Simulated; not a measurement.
All-electron atom: Es24+ in [Xe] 4f14 5d7 (the NIST ground configuration). All-electron calculation, scalar-relativistic Kohn-Sham, RPBE, spin-unpolarised, spherical densities, point nucleus. Program: a radial shooting solver on a logarithmic mesh with Libxc functionals.

Radial electron density D(r) = 4 pi r^2 rho(r):

r (bohr),D(r) (e/bohr)
0.000509,14.56
0.0006627,20.31
0.000863,28.07
0.001124,38.31
0.001463,51.44
0.001921,68.18
0.002501,87.15
0.003256,107.5
0.00424,126.8
0.005521,141.2
0.00719,146.9
0.009362,142.6
0.01219,132.3
0.01587,127.4
0.02083,141.4
0.02713,172.9
0.03533,197.7
0.046,189.2
0.0599,161.8
0.07799,165.2
0.1016,192.5
0.1322,172.2
0.1722,125.6
0.226,134.7
0.2943,134.7
0.3832,79.85
0.499,47.19
0.6498,36.76
0.8461,16.22
1.102,2.847
1.435,0.1664
1.868,0.002351

D(r) has 4 maxima, at r = 0.00731, 0.0380, 0.107, 0.261 bohr, and minima at 0.0153, 0.0670, 0.187 bohr, inside which lie 1.81, 10.72, 30.07 electrons.

The calculation behind this needed 0.21 s (wall time) on one thread (processor not recorded).
